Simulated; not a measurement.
Values are calculated unless marked as measured or tabulated.
Species: At13+. Configuration: [Xe] 4f14 5d4 (the NIST ground configuration).

Code: a radial shooting solver on a logarithmic mesh with Libxc functionals. Model: scalar-relativistic Kohn-Sham, PBE, spin-polarised, spherical densities, finite nucleus; open shells are filled with parallel spins first (spin-orbit coupling, left out, can overturn this in heavy ions); Fermi nuclear charge, rms radius 5.5391 fm.

Energy parts (eV):
part                       energy
total                  -620641.82
kinetic                 708736.50
electron-nucleus      -1537644.83
Hartree                 219216.57
exchange-correlation    -10950.06

Orbitals (lengths in bohr, moments of r in powers of bohr; <r^-3> diverges for s and p1/2; r(90%) holds 90 % of the orbital's charge):
| orbital | occ. | eigenvalue (eV) | r(90%) | <r^4> | <r^-3> |
|---|---|---|---|---|---|
| 1s up | 1 | -96099.38 | 0.0281 | 2.954e-07 | - |
| 1s down | 1 | -96099.38 | 0.0281 | 2.954e-07 | - |
| 2s up | 1 | -17621.86 | 0.100 | 0.00004197 | - |
| 2s down | 1 | -17621.14 | 0.100 | 0.00004197 | - |
| 2p up | 3 | -15030.17 | 0.0961 | 0.00003568 | 34170 |
| 2p down | 3 | -15029.57 | 0.0961 | 0.00003568 | 34180 |
| 3s up | 1 | -4479.325 | 0.243 | 0.001494 | - |
| 3s down | 1 | -4479.029 | 0.243 | 0.001494 | - |
| 3p up | 3 | -3743.571 | 0.252 | 0.001696 | 8043 |
| 3p down | 3 | -3743.243 | 0.252 | 0.001696 | 8043 |
| 3d up | 5 | -3026.330 | 0.237 | 0.001302 | 953.5 |
| 3d down | 5 | -3025.790 | 0.237 | 0.001301 | 953.4 |
| 4s up | 1 | -1234.426 | 0.519 | 0.03166 | - |
| 4s down | 1 | -1233.751 | 0.519 | 0.03165 | - |
| 4p up | 3 | -992.9520 | 0.561 | 0.04271 | 2026 |
| 4p down | 3 | -992.3157 | 0.561 | 0.04263 | 2025 |
| 4d up | 5 | -723.7618 | 0.601 | 0.05556 | 215.1 |
| 4d down | 5 | -723.0035 | 0.600 | 0.05528 | 215.1 |
| 4f up | 7 | -429.1471 | 0.649 | 0.07555 | 45.62 |
| 4f down | 7 | -428.2315 | 0.646 | 0.07422 | 45.75 |
| 5s up | 1 | -412.3958 | 1.08 | 0.5981 | - |
| 5s down | 1 | -408.2332 | 1.08 | 0.5904 | - |
| 5p up | 3 | -338.6711 | 1.20 | 0.9112 | 461.6 |
| 5p down | 3 | -333.8400 | 1.20 | 0.9061 | 468.3 |
| 5d up | 4 | -252.4806 | 1.40 | 1.632 | 42.58 |
| 5d down | 0 | -247.3387 | 1.40 | 1.651 | 42.80 |

The highest occupied level is 5d up at -252.48 eV. Spin moment in Bohr magnetons: 4. For comparison, the ionisation energy in NIST's Atomic Spectra Database is 263 eV (theoretical). In exact Kohn-Sham theory the highest level is minus the ionisation energy, but local and semilocal functionals leave it too shallow, through self-interaction and a potential that decays too fast; potentials with the right tail come closer.

The calculation behind this took 0.35 s on one thread (processor not recorded).
